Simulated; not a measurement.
Relaxation of Al$_{2}$H$_{8}$OSi$_{2}$ (13 atoms, charge 0, multiplicity 1), to a largest force component of 0.015 eV/Å in at most 40 steps.

Level of theory: RKS PBE/def2-SVP.

```xyz
13
Properties=species:S:1:pos:R:3
Al 0.114 1.933 1.456
Si -1.715 0.974 0.246
O -1.691 -0.735 0.397
Al -0.516 -1.359 -0.951
Si -1.207 -1.905 -3.063
H -0.253 2.982 2.656
H 1.607 1.688 1.039
H -2.926 1.479 0.835
H -1.694 1.425 -1.120
H 1.030 -1.401 -0.520
H -0.081 -2.282 -3.861
H -1.912 -0.751 -3.690
H -2.153 -3.035 -2.925
```

Q: Where does it end, and by what steps?

A: It did not converge within its limit. The force dipped under the threshold on the way, but the program's further checks kept it going. After 39 steps the energy has fallen by 1.008 eV; H10 moved furthest, 2.12 Å.

| step | energy less start (eV) | largest force component (eV/Å) | accepted |
| --- | --- | --- | --- |
| 0 | 0.0000 | 3.019 | yes |
| 2 | -0.7177 | 0.616 | yes |
| 4 | -0.8801 | 0.191 | yes |
| 6 | -0.9699 | 0.052 | yes |
| 8 | -0.9776 | 0.431 | no |
| 10 | -0.9915 | 0.040 | yes |
| 12 | -0.9929 | 0.055 | yes |
| 14 | -0.9952 | 0.057 | yes |
| 16 | -0.9958 | 0.051 | yes |
| 18 | -0.9966 | 0.064 | yes |
| 20 | -0.9976 | 0.027 | yes |
| 22 | -0.9991 | 0.078 | yes |
| 24 | -1.0011 | 0.117 | yes |
| 26 | -1.0019 | 0.069 | yes |
| 28 | -1.0037 | 0.068 | yes |
| 30 | -1.0048 | 0.031 | yes |
| 32 | -1.0063 | 0.061 | yes |
| 34 | -1.0069 | 0.027 | yes |
| 36 | -1.0072 | 0.033 | no |
| 38 | -1.0078 | 0.024 | yes |
| 39 | -1.0079 | 0.016 | yes |

```xyz
13
Properties=species:S:1:pos:R:3
Al 0.205 2.462 1.198
Si -1.768 1.055 0.702
O -1.297 -0.352 -0.082
Al -0.806 -1.786 -0.883
Si -0.953 -1.900 -3.337
H 0.067 3.818 2.050
H 1.658 2.032 0.661
H -2.522 0.698 1.966
H -2.767 1.805 -0.157
H -0.275 -2.977 0.044
H 0.379 -2.287 -3.934
H -1.377 -0.596 -3.965
H -1.941 -2.959 -3.764
```

Time of the run: 2 min on 2 threads of Intel(R) Xeon(R) Platinum 8259CL CPU @ 2.50GHz (Skylake/Cascade Lake) (shared host), peak memory 0.19 GiB.
